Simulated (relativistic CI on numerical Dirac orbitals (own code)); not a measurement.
Calculated at this level of theory: Dirac-Coulomb-Breit CI, KLI orbitals optimised for each configuration, model QED (radiative potential, 1s self-energy scaled to tabulated hydrogen-like ionisation energies), unscaled Slater integrals (own radial code, finite nucleus).

CI space (outside the closed core 1s2): 2s²2p³, 2s2p⁴, 2p⁵, 2s²2p²3s, 2p⁴3s, 2s²2p²3p, 2p⁴3p, 2s²2p²3d, 2p⁴3d, 2s2p³3s, 2s2p³3p, 2s2p³3d, 2s²2p²4s, 2s²2p²4p, 2s²2p²4d, 2s²2p²4f, 2s²2p3s², 2s²2p3s3p, 2s²2p3s3d, 2s²2p²5s, 2s²2p3p², 2s²2p²5p, 2s2p³4s, 2s²2p²5d, 2s²2p²5f, 2s²2p²5g, 2s2p³4p, 2s²2p3p3d, 2s2p³4d, 2s2p³4f, 2s2p²3s², 2s²2p3d², 2s2p²3s3p, 2s2p²3s3d, 2s2p²3p², 2s2p²3p3d. Levels of other configurations are missing.

At this charge energies of transitions that change n are usually good to better than 1 %, and those within a shell (Δn = 0) to a few per cent.

Outline of the computed level scheme of Ra LXXXII. Lowest level of each configuration: 2s²2p³ ²P°3/2 at 0.0 eV; 2s2p⁴ ⁴P5/2 at 3634.8 eV; 2p⁵ ²P°3/2 at 7497.8 eV; 2s²2p²3s ⁴P1/2 at 12395.8 eV; 2s²2p²3p ²P°1/2 at 12536.7 eV; 2s²2p²3d ²D3/2 at 13597.3 eV; 2s2p³3s ⁴P°5/2 at 16006.2 eV; 2s2p³3p ²D5/2 at 16158.7 eV.

Some strong electric-dipole decays among the lowest 45 levels: 2s²2p²3d ²D5/2 → 2s²2p³ ²P°3/2 (3.0e+15 s⁻¹); 2s2p³3p ²P1/2 → 2s²2p³ ²P°3/2 (1.1e+15 s⁻¹); 2s2p³3p ²D5/2 → 2s²2p³ ²P°3/2 (1.1e+15 s⁻¹); 2s2p³3p ²D3/2 → 2s²2p³ ²P°3/2 (7.1e+14 s⁻¹); 2s²2p²3d ⁴F3/2 → 2s²2p³ ²P°3/2 (5.8e+14 s⁻¹); 2s²2p²3s ⁴P1/2 → 2s²2p³ ²P°3/2 (5.7e+14 s⁻¹); 2s²2p²3d ²D3/2 → 2s²2p³ ²P°3/2 (5.3e+14 s⁻¹); 2s²2p²3s ²P1/2 → 2s²2p³ ⁴S°3/2 (4.8e+14 s⁻¹).

LS names give the leading component of a level, which can be under half, so a name can repeat, a term be missing and a line seem to break the LS rules.

Time and hardware: the run behind this took 3.6 s of wall time on one thread (processor not recorded).
